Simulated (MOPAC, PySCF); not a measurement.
[Ti(NH2)3(CH3)], neutral singlet in the gas phase. 

Z-matrix (Å, degrees):
```
Ti
N 1 1.8889
H 2 1.0232 1 129.57
H 2 1.0265 3 109.13 1 173.06
N 1 1.8889 2 111.23 3 2.36
H 5 1.0232 1 129.59 2 -122.28
H 5 1.0265 6 109.14 1 173.18
N 1 1.8889 2 111.25 3 -122.30
H 8 1.0232 1 129.51 2 2.31
H 8 1.0265 9 109.14 1 173.13
C 1 2.1159 2 107.62 3 120.05
H 11 1.1086 1 110.73 2 173.87
H 11 1.1086 12 108.19 1 -121.54
H 11 1.1086 12 108.18 13 -116.98
```
Charge 0, spin multiplicity 1.

All levels are single points at this geometry (TPSS-D3(BJ)/def2-SVP); Pople sets use spherical d functions. Orbital energies aren't observables, and empty levels follow the basis.

| level | HOMO (eV) | LUMO (eV) | gap (eV) | dipole (D) | vertical IE, Delta-SCF (eV) |
|---|---|---|---|---|---|
| PBE-D3(BJ)/def2-TZVP in PySCF | -5.55 | -1.88 | 3.67 | 1.20 | – |
| TPSSh-D3(BJ)/def2-TZVP in PySCF | -6.18 | -1.37 | 4.81 | 1.15 | – |
| B3LYP/3-21G in PySCF | -6.12 | -0.30 | 5.82 | 1.30 | – |
| B3LYP/6-311+G** (LANL2DZ on Ti) in PySCF | -6.77 | -1.33 | 5.44 | 1.05 | – |
| B3LYP/6-31G* (LANL2DZ on Ti) in PySCF | -6.40 | -0.89 | 5.51 | 1.14 | 8.44 |
| PBE/6-31G* (LANL2DZ on Ti) in PySCF | -5.24 | -1.61 | 3.63 | 1.23 | 8.02 |
| SVWN5/6-31G* (LANL2DZ on Ti) in PySCF | -5.33 | -1.72 | 3.61 | 1.22 | 8.19 |
| HF/STO-3G in PySCF | -8.30 | 8.64 | 16.94 | 1.28 | – |
| PM6 in MOPAC | -8.67 | -0.29 | 8.38 | 1.65 | – |
